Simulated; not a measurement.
Q: The table gives one normalised radial function P(r) = r R(r) of Ac+ in [Rn] 7s2 (r in bohr). All-electron calculation, scalar-relativistic Kohn-Sham, r2SCAN, spin-polarised, spherical densities, finite nucleus; meta-GGA in the generalised Kohn-Sham scheme; Fermi nuclear charge, rms radius 5.6697 fm. Program: a radial shooting solver on a logarithmic mesh with Libxc functionals.

r	P
0.0007768	0.0484
0.001061	0.0595
0.001462	0.0726
0.002013	0.0870
0.002772	0.1015
0.003787	0.1136
0.005215	0.1200
0.007181	0.1148
0.009811	0.0913
0.01351	0.0419
0.01861	-0.0337
0.02562	-0.1206
0.035	-0.1778
0.04821	-0.1505
0.06639	-0.0022
0.09069	0.1916
0.1249	0.2420
0.172	-0.0053
0.2369	-0.3267
0.3236	-0.2378
0.4456	0.2840
0.6137	0.5150
0.8384	-0.0039
1.155	-0.7491
1.59	-0.9341
2.19	-0.5741
2.991	-0.1980
4.119	-0.0353
5.673	-0.0030
7.75	-0.0001
10.67	0.0000

Which n and l does it have? It may be an empty orbital.

A: n = 6, l = 0: the number of nodes gives n - l - 1 = 5, the rise at small r (about r^(l+1), flatter next to the nucleus through relativity) gives l, and the extent must fit the shell. The curve is that of 6s. 6s: eigenvalue -48.731 eV, 5 radial nodes at r = 0.0163, 0.0666, 0.171, 0.379, 0.837 bohr, <r> = 1.60 bohr, 90 % of the charge inside 2.28 bohr.

The calculation behind this took 0.29 s (wall time) on one thread (processor not recorded).
